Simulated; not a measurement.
The input (input.yaml):

```yaml
crystal:
  periodic: [false, false, false]
  atoms:
    - { symbol: O, position_ang: [-0.867876, 0.571783, 1.884332] }
    - { symbol: C, position_ang: [-0.575455, -0.092371, 0.724109] }
    - { symbol: F, position_ang: [-0.677664, -1.454582, 0.909375] }
    - { symbol: O, position_ang: [0.734622, 0.187475, 0.403111] }
    - { symbol: Ge, position_ang: [1.366913, 0.198048, -1.528444] }
    - { symbol: F, position_ang: [-0.130459, -0.262945, -2.330665] }
    - { symbol: H, position_ang: [-1.799008, 0.418438, 2.09798] }
    - { symbol: H, position_ang: [-1.274375, 0.148549, -0.102646] }
    - { symbol: H, position_ang: [2.245822, -1.080381, -1.68998] }
    - { symbol: H, position_ang: [1.060681, 1.314885, -0.364271] }
basis:
  gaussian: { orbitals: def2-SVP }
hamiltonian:
  xc: b3lyp
  dispersion: d4
md:
  timestep: 0.5
  n_steps: 200
  ensemble: nve
  temperature: 100.0
  initial_velocities: maxwell_boltzmann
  seed: 11548
```

Run as:

```bash
$ dft run input.yaml --threads 2 --pin off --max-ram 3072MiB --backend cpu --events-out ev --progress --plain --runs-dir out
```

Hardware: 2 threads of AMD EPYC 9R45 96-Core Processor (Zen 5), with other jobs on the host.

Q: Roughly how long does this run take, and how much memory?

A: 4.6 min, with a peak of 0.34 GiB, for 201 ionic steps.
